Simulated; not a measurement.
Reactions of CH8ClNSi2 (`NC([SiH3])[SiH2]Cl`).

Program: an electronic-structure code. Geometries: PBE0-D4/def2-TZVP. ΔE: electronic, gas phase. CCSD(T)/CBS is the MP2 limit (def2-TZVPP, def2-QZVPP) plus CCSD(T) − MP2 in def2-TZVPP, frozen cores. This one scheme is used for every species. def2 core potentials past Kr. For In outer-core shells are correlated without core-valence functions, which leaves a few kJ/mol of doubt a bond. One conformer a species, not always the lowest.

```tsv
reaction	HF/CBS(def2) (kcal/mol)	CCSD(T)/CBS(def2) (kcal/mol)
`NC([SiH3])[SiH2]Cl` + CH₃OH → `COC(N)[SiH3]` + `[SiH3]Cl`	10.2	14.6
`NC([SiH3])[SiH2]Cl` + H₂ → `[SiH3]C[SiH2]Cl` + NH₃	-36.0	-30.3
`NC([SiH3])[SiH2]Cl` + `N[SiH3]` → `N[SiH2]C(N)[SiH3]` + `[SiH3]Cl`	0.0	0.4
`NC([SiH3])[SiH2]Cl` + `[OH][In]([F])[SH]` → `[F][In]([SH])[O][SiH3]` + `NC[SiH2]Cl`	-34.7	-25.7
```

Largest T1 diagnostic: 0.016, for `[OH][In]([F])[SH]`.

Wall times of runs on species here: MP2/def2-QZVPP single point (6 runs), 15 to 38 s each. They ran on 2 to 4 threads of various AMD EPYC, Arm Neoverse and Intel Xeon processors (where recorded), plus one NVIDIA H100 GPU for one of the runs. Some shared hosts and GPUs; development build.
